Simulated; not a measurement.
Task: These are the eigenvalues of the occupied orbitals of an atom or ion with whole-number occupations (eV). All-electron calculation, Dirac Kohn-Sham, BLYP, spin-unpolarised, spherical densities, point nucleus. Program: a radial shooting solver on a logarithmic mesh with Libxc functionals.

1s1/2: -106935.3
2s1/2: -19747.90
2p1/2: -19019.18
2p3/2: -15766.90
3s1/2: -4949.143
3p1/2: -4619.190
3p3/2: -3876.539
3d3/2: -3349.239
3d5/2: -3196.110
4s1/2: -1255.263
4p1/2: -1108.371
4p3/2: -918.0938
4d3/2: -682.7270
4d5/2: -647.4762
4f5/2: -339.0161
4f7/2: -330.1374
5s1/2: -296.1562
5p1/2: -240.8937
5p3/2: -198.0928
5d3/2: -117.6856
5d5/2: -111.4750
6s1/2: -73.5336
6p1/2: -57.6134
6p3/2: -50.0936

Which element is it, and in what charge state? The configuration may be excited. Open shells, if any, fill j = l - 1/2 first.

Result: Z = 89, actinium, charge +4: Ac4+ in [Hg] 6p5. The list shows which subshells hold electrons but not how many an open one holds; the 1s level, -3929.8 hartree, gives Z - s = 88.7 by -(Z - s)^2/2, which with screening and relativity narrows Z to a few neighbours, and the depths of the outer levels then fix element, charge and occupations together.

Time and hardware: the run behind this took 0.18 s of wall time on one thread (processor not recorded).
